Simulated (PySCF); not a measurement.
# Ionisation energy of Po⁵⁷⁺ by level of theory

Po⁵⁷⁺ [Ar] 3d9 (2D) → Po⁵⁸⁺ [Ar] 3d8 (3F), as a difference of total energies. Calculation: PySCF 2.14, in an uncontracted even-tempered set (16 s from 15 bohr⁻², ratio 2.5; 10 p from 19 bohr⁻², ratio 2.5; 7 d from 19 bohr⁻², ratio 2.5; 4 f from 79 bohr⁻², ratio 2.7; 3 g from 120 bohr⁻², ratio 2.7); the non-relativistic Hamiltonian (point nucleus). Correlated levels: outer shells: [Ne] frozen; virtual orbitals above 40 to 60 times the deepest correlated orbital energy dropped. The calculations carry no spin-orbit coupling.

| method | ionisation energy (eV) |
| --- | --- |
| UHF | 5954.2 |
| PBE | 5952.3 |
| PBE0 | 5953.4 |
| PBEsol | 5952.5 |
| revPBE | 5952.2 |
| MP2 (outer shells) | 5955.9 |
| SCS-MP2 (outer shells) | 5955.6 |

**Question.** Estimate what LDA gives.

**Answer.** 5953.6 eV, closest to PBE0 among the rows shown.

**Question.** Estimate what r2SCAN gives.

**Answer.** 5952.0 eV, closest to revPBE among the rows shown.

Spin-orbit coupling is strong in these open shells (close to jj coupling). The scalar numbers leave it out and a first-order estimate fails, so it can dominate the gap to the real levels.

The gap to the reference is mostly relativistic.

For comparison: 5930 ± 6 eV (theoretical estimate listed by NIST; NIST Atomic Spectra Database, ionization energies).
